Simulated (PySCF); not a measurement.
Geometries of 3 isomers of C2H4BNO2, from PBE0-D3(BJ)/def2-SVP geometry optimisation, gas phase (PySCF). One conformer each, no zero-point energy, no frequencies.

**Question.** Which is lowest in electronic energy at this level?
A.
```xyz
10
angstrom
C      1.656   -0.396    0.018
O      0.628    0.568    0.024
B     -0.671    0.243    0.030
O     -1.100   -1.041    0.034
C     -1.708    1.415    0.036
N     -2.521    2.240    0.040
H      2.355   -0.171    0.837
H      2.205   -0.333   -0.934
H      1.265   -1.416    0.142
H     -2.057   -1.133    0.045
```
B.
```xyz
10
angstrom
O     -1.536   -0.658   -0.801
B     -0.634   -0.172    0.100
O     -0.929    0.151    1.391
C      0.834    0.043   -0.390
C      1.740    0.974    0.278
N      1.982   -0.192    0.634
H     -2.431   -0.772   -0.471
H     -1.831   -0.030    1.670
H      1.080   -0.257   -1.418
H      2.093    1.993    0.457
```
C.
```xyz
10
angstrom
N      2.035    0.052    0.253
B      0.637    0.025    0.224
O     -0.141   -1.116    0.378
C     -1.434   -0.677    0.279
C     -1.455    0.648    0.078
O     -0.176    1.137    0.036
H      2.560    0.906    0.141
H      2.587   -0.780    0.397
H     -2.238   -1.404    0.368
H     -2.281    1.344   -0.049
```

**Answer.** C. That is `NB1OC=CO1`, 19.4 kcal/mol below the next.

| SMILES | atoms numbered as above | E (Eh) | relative (kcal/mol) | relative (kJ/mol) | dipole (D) |
| --- | --- | --- | --- | --- | --- |
| NB1OC=CO1 | [NH2:1][B:2]1[O:3][CH:4]=[CH:5][O:6]1 | -308.21279 | 0.0 | 0.0 | 0.65 |
| COB(O)C#N | [CH3:1][O:2][B:3]([OH:4])[C:5]#[N:6] | -308.18180 | 19.4 | 81.4 | 3.86 |
| OB(O)[C@H]1C=N1 | [OH:1][B:2]([OH:3])[C@H:4]1[CH:5]=[N:6]1 | -308.12801 | 53.2 | 222.6 | 3.44 |

As drawn, the lowest has an N–H bond and a B–N bond, which the highest lacks; the highest has a three-membered ring and an O–H bond, which the lowest lacks.

Time and hardware: 3 timed runs behind this (PBE0-D3(BJ)/def2-SVP geometry optimisation; inputs of 10 atoms) took 13 to 35 s of wall time each, on one thread of Arm Neoverse V2 or Intel Xeon Platinum 8175M (where recorded). Some hosts were shared, so the times are rough.
